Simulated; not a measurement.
Values are calculated unless marked as measured or tabulated.
All-electron atom: Fm II in [Rn] 5f12 7s1.

Code: a radial shooting solver on a logarithmic mesh with Libxc functionals. Model: Dirac Kohn-Sham, PBEsol, spin-unpolarised, spherical densities, finite nucleus; open shells fill j = l - 1/2 first; Fermi nuclear charge, rms radius 5.89 fm (estimated from 0.836 A^(1/3) + 0.57 fm).

Energy parts (hartree):
part                       energy
total                 -34872.8287
kinetic                44873.8627
electron-nucleus      -92029.8848
Hartree                12835.7429
exchange-correlation    -552.5495

Orbitals (lengths in bohr, moments of r in powers of bohr):
orbital  occ.  eigenvalue (hartree)   <1/r>  small-component weight
1s1/2       2             -5222.064   143.4                1.55e-01
2s1/2       2             -1007.822   37.01                3.72e-02
2p1/2       2             -976.3146   37.09                3.75e-02
2p3/2       4             -761.5818   25.12                3.05e-02
3s1/2       2             -261.1052   13.32                1.29e-02
3p1/2       2             -246.3249   13.25                1.29e-02
3p3/2       4             -195.7804   10.07                1.08e-02
3d3/2       4             -172.4388   9.977                1.07e-02
3d5/2       6             -162.7227   9.396                1.03e-02
4s1/2       2             -69.73118   5.716                4.85e-03
4p1/2       2             -62.82419   5.614                4.75e-03
4p3/2       4             -49.10031   4.523                3.95e-03
4d3/2       4             -38.17030   4.351                3.74e-03
4d5/2       6             -35.73319   4.146                3.55e-03
4f5/2       6             -21.32448   3.908                3.21e-03
4f7/2       8             -20.64753   3.831                3.13e-03
5s1/2       2             -16.16781   2.597                1.69e-03
5p1/2       2             -13.30534   2.487                1.58e-03
5p3/2       4              -9.74455   2.067                1.28e-03
5d3/2       4              -5.54995   1.848                1.06e-03
5d5/2       6              -5.02381   1.764                9.92e-04
6s1/2       2              -2.43643   1.074                4.03e-04
6p1/2       2              -1.58815  0.9503                3.21e-04
6p3/2       4              -1.05001  0.7636                2.17e-04
5f5/2       6              -0.46642   1.229                5.20e-04
5f7/2       6              -0.39449   1.185                4.89e-04
7s1/2       1              -0.35094  0.3593                4.77e-05

The highest occupied level is 7s1/2 at -9.550 eV. For comparison, the ionisation energy in NIST's Atomic Spectra Database is 12.4 eV (semi-empirical). In exact Kohn-Sham theory the highest level is minus the ionisation energy, but local and semilocal functionals leave it too shallow, through self-interaction and a potential that decays too fast; potentials with the right tail come closer.

Beside tabulated values, note that spin-unpolarised runs miss the spin-polarisation part of the exchange energy of open shells.

The calculation behind this took 0.27 s of wall time on one thread (processor not recorded).
